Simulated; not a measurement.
Isolated molecules relaxed with PBE0-D4/def2-TZVP; ΔE leaves out vibrations. CBS: MP2 limit from def2 TZ/QZ plus the TZ coupled-cluster correction, frozen cores. DFT in def2-TZVPP. Elements past krypton have def2 core potentials. For In outer-core shells are correlated without core-valence functions, which leaves a few kJ/mol of doubt a bond. One conformer a species, not always the lowest.

Consider the redistribution: `[CH3][In]([F])[O][SiH3]` + `CBOCO` → `OCOB[SiH3]` + `C[O][In]([CH3])[F]`.

`[CH3][In]([F])[O][SiH3]`:

```xyz
11

C    -0.235    0.772    2.143
In   -1.219    0.249    0.340
F    -3.144    0.377    0.081
O    -0.488   -0.436   -1.357
Si    0.966   -0.794   -1.986
H     0.762    1.145    1.916
H    -0.819    1.531    2.659
H    -0.157   -0.117    2.769
H     1.047   -2.238   -2.339
H     1.221    0.011   -3.212
H     2.066   -0.502   -1.013
```

`CBOCO`:

Z-matrix (Å, degrees):
```
C
B 1 1.558
H 1 1.095 2 110.4
H 1 1.096 2 109.7 3 -115.6
H 1 1.091 2 113.6 3 122.6
O 2 1.354 1 119.7 3 -123.7
H 2 1.206 1 122.2 3 55.7
C 6 1.410 2 121.3 1 -176.4
O 8 1.385 6 111.2 2 99.5
H 8 1.093 6 110.4 2 -18.6
H 8 1.096 6 106.4 2 -138.4
H 9 0.962 8 108.6 6 64.2
```

`OCOB[SiH3]`:

Z-matrix (Å, degrees):
```
C
O 1 1.419
O 1 1.384 2 112.0
H 1 1.093 2 105.6 3 122.8
H 1 1.092 2 110.0 3 -118.2
B 2 1.351 1 121.1 3 62.0
H 3 0.962 1 109.0 2 68.0
Si 6 2.034 2 125.5 1 0.1
H 6 1.201 2 114.3 1 -178.0
H 8 1.491 6 108.6 2 -97.3
H 8 1.491 6 109.7 2 145.8
H 8 1.490 6 115.0 2 24.0
```

`C[O][In]([CH3])[F]`:

Cartesian coordinates in Å:
```
C 2.129 0.814 -0.796
O 0.727 0.921 -0.714
In -0.377 -0.359 0.290
C -2.462 -0.506 0.622
F 0.870 -1.671 1.056
H 2.532 -0.046 -0.249
H 2.593 1.721 -0.392
H 2.431 0.720 -1.846
H -2.832 0.433 1.032
H -2.649 -1.320 1.321
H -2.963 -0.706 -0.324
```

```json
{"species": "`[CH3][In]([F])[O][SiH3]`", "BHLYP-D4 energy (Eh)": "-696.43565"}
{"species": "`CBOCO`", "BHLYP-D4 energy (Eh)": "-255.74196"}
{"species": "`OCOB[SiH3]`", "BHLYP-D4 energy (Eh)": "-507.11480"}
{"species": "`C[O][In]([CH3])[F]`", "BHLYP-D4 energy (Eh)": "-444.96975"}
```

Work out ΔE.

ΔE = (-507.11480) + (-444.96975) − (-696.43565) − (-255.74196) = 0.09306 Eh = +2.53 eV. CCSD(T)/CBS gives +2.47 eV.

Largest T1 diagnostic among the species: 0.016.

From BLYP to BHLYP (50 % exact exchange), in def2-TZVPP and without D4, ΔE moves by +0.25 eV. The D4 term adds −0.05 eV with B3LYP and −0.02 eV with PBE0; it sums over pairs of atoms, weighted by their polarisabilities, and B3LYP, whose exchange is more repulsive, gets the larger term. In def2-TZVPP, CCSD(T) changes the Hartree–Fock value by −0.26 eV (the triples alone add −0.05 eV) and MP2 changes it by −0.12 eV.

B3LYP here is the variant with VWN-RPA as its local correlation; programs differ in this.

Wall-clock times of runs on species here (11 to 12 atoms): BHLYP-D4/def2-TZVPP single point (4 runs), 2.4 to 12 s each on 2 to 4 threads; PBE0-D4/def2-TZVPP single point (4 runs), 2.2 to 9.5 s each on 2 to 4 threads; PBE0-D4/def2-TZVP relaxation (4 runs), 25 s to 1.8 min each on 2 to 4 threads, plus one NVIDIA H100 GPU for one of the runs; CCSD(T)/def2-TZVPP single point (4 runs), 6.5 s to 5.6 min each on 2 to 4 threads, plus one NVIDIA H100 GPU for one of the runs; PBE0-D4/def2-TZVP vibrational analysis (4 runs), 2.1 to 3.1 min each on 2 to 4 threads, plus one NVIDIA H100 GPU for one of the runs. They ran on Arm Neoverse V1 or Arm Neoverse V2 (where recorded). Some hosts and some GPUs were shared with other jobs. The program was a development build.
